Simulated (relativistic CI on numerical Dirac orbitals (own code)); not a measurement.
# Charge states of californium

Method of calculation: Dirac-Coulomb-Breit CI, separate exchange-only KLI orbitals for each configuration, a model potential for QED, valence Slater integrals scaled by 0.9 (own radial code, finite nucleus).

Each species is treated in one configuration, given outside its closed core. Radial values are for the open shell of highest l, unscaled and averaged over j; ζ includes the Breit term. Labels give the leading LS character, summed over repeated terms.

```
  Ion      Configuration  Its lowest level  LS weight (%)    g_J  g√(J(J+1))  ζ (cm⁻¹)  ⟨r⟩ (bohr)  ⟨r²⟩ (bohr²)
Cf28+           4f14 5d2              3F_2             74  0.768        1.88     55030      0.6703        0.5047
Cf29+            4f14 5d            2D_3/2            100  0.797        1.54     56180      0.6649        0.4966
Cf30+               4f14              1S_0            100               0.00                                    
Cf31+  4d10 4f14 5s2 5p5           2P°_3/2            100  1.331        2.58    556700       0.603        0.4071
Cf32+  4d10 4f14 5s2 5p4              3P_2             69  1.340        3.28    565500      0.5993        0.4021
Cf33+  4d10 4f14 5s2 5p3   J = 3/2 (mixed)             48  1.350        2.61    574300      0.5956        0.3972
Cf34+  4d10 4f14 5s2 5p2              3P_0             69               0.00    583100       0.592        0.3924
Cf35+   4d10 4f14 5s2 5p           2P°_1/2            100  0.661        0.57    592000      0.5883        0.3877
Cf36+      4d10 4f14 5s2              1S_0            100               0.00                                    
Cf37+       4d10 4f14 5s            2S_1/2            100  1.997        1.73                0.5384        0.3234
Cf38+          4d10 4f14              1S_0            100               0.00                                    
Cf39+          4d10 4f13           2F°_7/2            100  1.137        4.51     39450      0.2986        0.1023
Cf40+          4d10 4f12              3H_6             94  1.150        7.46     40320      0.2959        0.1003
Cf41+          4d10 4f11          4I°_15/2             79  1.164        9.30     41200      0.2932       0.09834
Cf42+          4d10 4f10              5I_8             55  1.175        9.97     42100      0.2906       0.09647
Cf43+           4d10 4f9  J = 15/2 (mixed)             38  1.194        9.53     43020       0.288       0.09466
Cf44+           4d10 4f8     J = 6 (mixed)             32  1.239        8.03     43950      0.2855       0.09291
Cf45+           4d10 4f7   J = 7/2 (mixed)             21  1.335        5.30     44890       0.283       0.09122
Cf46+           4d10 4f6     J = 0 (mixed)             43               0.00     45850      0.2806       0.08959
Cf47+           4d10 4f5   J = 5/2 (mixed)             35  0.741        2.19     46820      0.2783         0.088
Cf48+           4d10 4f4     J = 4 (mixed)             41  0.768        3.43     47810       0.276       0.08646
Cf49+           4d10 4f3                 ?              ?      ?           ?         ?           ?             ?
Cf50+           4d10 4f2              3H_4             79  0.838        3.75     49840      0.2715       0.08353
Cf51+            4d10 4f           2F°_5/2            100  0.849        2.51     50880      0.2693       0.08213
```

Problem. Fill in the row of Cf49+.

Solution. Its lowest level 4I°_9/2; LS weight (%) 59; g_J 0.811; g√(J(J+1)) 4.03; ζ (cm⁻¹) 48820; ⟨r⟩ (bohr) 0.2737; ⟨r²⟩ (bohr²) 0.08498.

Cost: 24 timed runs behind this took 0.11 to 0.2 s of wall time each (median 0.14 s), on one thread (processor not recorded).
